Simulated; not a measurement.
Exchange energies: the exact (Fock) value of the Kohn-Sham orbitals and density-functional approximations, as 100 (|E| - |E exact|)/|E exact|, negative where the magnitude is too small. Species: Ba49+ [He] 2s2 2p3; Mn [Ar] 3d5 4s2; Fr [Rn] 7s1; Zr4+ [Kr]; Sb [Kr] 4d10 5s2 5p3. Calculated with a radial shooting solver on a logarithmic mesh with Libxc functionals: non-relativistic Kohn-Sham, exchange-only B88, spin-polarised, spherical densities, point nucleus. Every spin shell is full or empty, so the densities are truly spherical. Functionals are evaluated on that one density, not self-consistently.

functional          Ba49+        Mn        Fr      Zr4+        Sb
exact (hartree)  -69.5766  -50.8485  -394.291  -109.423  -163.713
LDA                 -9.48     -6.41     -3.70     -5.39     -4.82
PBE                 -1.02     -0.24     -0.38     -0.46     -0.43
revPBE              -0.32     +0.03     -0.30     -0.28     -0.30
RPBE                -0.15     +0.14     -0.27     -0.22     -0.24
PW91                -0.63     +0.20     0.00     -0.03     -0.01
PW86                +0.07     +0.51     -0.46     -0.08     -0.20
OPTX                +0.01     +0.64     +1.94     +0.95     +1.24
B86b                -0.33     +0.31     -0.05     0.00     -0.01
G96                 -0.09     +0.42     +0.43     +0.31     +0.34
TPSS                +0.02     +0.27     -0.49     -0.19     -0.30
SCAN                +0.01     +0.41     +0.01     +0.22     +0.17
r2SCAN              -0.23     +0.13     -0.23     -0.06     -0.11
TASK                -2.52     -2.72     -1.79     -2.35     -2.23
MVS                 -0.48     +0.03     +0.03     +0.03     +0.07

Timing: 5 timed runs behind this needed 0.07 to 0.28 s of wall time each (median 0.16 s), on one thread (processor not recorded).
